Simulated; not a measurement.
Values are calculated unless marked as measured or tabulated.
U24+, configuration [Xe] 4f14 (the NIST ground configuration).

Level of theory: scalar-relativistic Kohn-Sham, BLYP, spin-polarised, spherical densities, finite nucleus; Fermi nuclear charge, rms radius 5.8571 fm (a radial shooting solver on a logarithmic mesh with Libxc functionals).

Energy parts (eV):
total: -754994.05
kinetic: 887674.90
electron-nucleus: -1870310.25
Hartree: 239893.22
exchange-correlation: -12251.93

Orbitals (lengths in bohr, moments of r in powers of bohr; <r^-3> diverges for s and p1/2):
orbital,occ.,eigenvalue (eV),<1/r>,<r>,<r^-3>,<r^2>
1s,2,-116523.0,122.5,0.01366,-,0.0002620
2s,2,-22271.27,28.90,0.05732,-,0.003912
2p,6,-18618.33,24.16,0.05339,47520,0.003494
3s,2,-6053.976,10.66,0.1478,-,0.02502
3p,6,-5038.741,9.330,0.1519,11550,0.02680
3d,10,-4156.375,8.658,0.1381,1285,0.02229
4s,2,-1959.613,4.673,0.3190,-,0.1147
4p,6,-1625.811,4.121,0.3428,3072,0.1333
4d,10,-1289.700,3.735,0.3542,313.6,0.1441
4f,14,-934.3979,3.409,0.3468,71.10,0.1398
5s,2,-835.5319,2.230,0.6333,-,0.4464
5p,6,-720.7894,1.987,0.6918,883.0,0.5341

The highest occupied level is 5p at -720.79 eV. Summed over all electrons, <r^2> = 8.989 bohr^2, which gives a Langevin (diamagnetic) susceptibility term of -7.12 x 10^-6 cm^3/mol. The density falls to 0.001 e/bohr^3 at r = 1.57 bohr.

The run behind this took 0.27 s of wall time on one thread (processor not recorded).
